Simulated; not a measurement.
All-electron atom: the rubidium ion Rb2+ in [Ar] 3d10 4s2 4p5 (the NIST ground configuration).

Calculated with a radial shooting solver on a logarithmic mesh with Libxc functionals: Dirac Kohn-Sham, PBE, spin-unpolarised, spherical densities, point nucleus; open shells are shared between the two j in proportion to 2j + 1.

Energy parts (hartree):
part                       energy
total                 -2980.28519
kinetic                3065.25936
electron-nucleus      -7171.14394
Hartree                1225.84359
exchange-correlation   -100.24421

Orbitals (lengths in bohr, moments of r in powers of bohr; r(max) is where P^2 peaks; r(90%) holds 90 % of the orbital's charge):
orbital,occ.,eigenvalue (hartree),<1/r>,r(max),r(90%),<r^4>
1s1/2,2,-553.0178,37.88,0.02628,0.0721,0.00001234
2s1/2,2,-74.50249,8.503,0.1496,0.275,0.002398
2p1/2,2,-67.64103,8.473,0.1173,0.249,0.001632
2p3/2,4,-65.40709,8.161,0.1207,0.255,0.001781
3s1/2,2,-11.68067,2.824,0.4510,0.758,0.1411
3p1/2,2,-9.22232,2.712,0.4406,0.779,0.1566
3p3/2,4,-8.88658,2.637,0.4494,0.794,0.1695
3d3/2,4,-4.58627,2.403,0.3915,0.851,0.2323
3d5/2,6,-4.52922,2.384,0.3942,0.857,0.2387
4s1/2,2,-1.85050,0.9425,1.250,2.09,8.118
4p1/2,1.66667,-1.26404,0.8194,1.382,2.41,14.47
4p3/2,3.33333,-1.22801,0.8014,1.408,2.46,15.60

The highest occupied level is 4p3/2 at -33.416 eV. The density falls to 0.001 e/bohr^3 at r = 3.41 bohr.

Time and hardware: the run behind this needed 0.14 s of wall time on one thread (processor not recorded).
